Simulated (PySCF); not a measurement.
Intended: C2H3N3 (SMILES c1nc[nH]n1), singlet, at a GFN2-xTB geometry, SVWN5/def2-SVP (PySCF).

The PySCF input:
```python
from pyscf import gto, scf, dft

mol = gto.M(
    atom='''
C 
N  1 1.349459
C  2 1.307993 1 103.533697
N  3 1.347145 2 109.766704 1 0.000000
N  1 1.310556 2 113.963640 3 0.000000
H  1 1.069826 5 122.930774 4 -180.000000
H  3 1.070265 2 125.978741 1 180.000000
H  4 1.008015 5 120.544672 1 -180.000000
''',
    basis='def2-vp',
    charge=0,
    spin=0,
    verbose=4,
)

mf = dft.RKS(mol)
mf.xc = 'lda,vwn'
mf.kernel()
mf.analyze()
```

It wrote (shortened):

```
Traceback (most recent call last):
  File "site-packages/pyscf/gto/basis/__init__.py", line 695, in load
  File "site-packages/basis_set_exchange/api.py", line 213, in get_basis
  File "site-packages/basis_set_exchange/api.py", line 84, in _get_basis_metadata
KeyError: 'Basis set def2-vp does not exist'

During handling of the above exception, another exception occurred:

Traceback (most recent call last):
  File "input.py", line 3, in <module>
  File "site-packages/pyscf/gto/mole.py", line 119, in M
  File "site-packages/pyscf/gto/mole.py", line 2563, in build
  File "site-packages/pyscf/gto/mole.py", line 458, in format_basis
  File "site-packages/pyscf/gto/mole.py", line 493, in converter
  File "site-packages/pyscf/gto/mole.py", line 486, in load
  File "site-packages/pyscf/gto/basis/__init__.py", line 698, in load
pyscf.lib.exceptions.BasisNotFoundError: def2-vp
```

Problem. What went wrong, and how is it mended?

Solution. The basis name is misspelt as def2-vp. The program stops before any SCF cycle: `pyscf.lib.exceptions.BasisNotFoundError: def2-vp`. Mend: type def2-SVP.
```diff
 ''',
-    basis='def2-vp',
+    basis='def2-svp',
     charge=0,
```
The mended run converges to -240.06996 Eh.
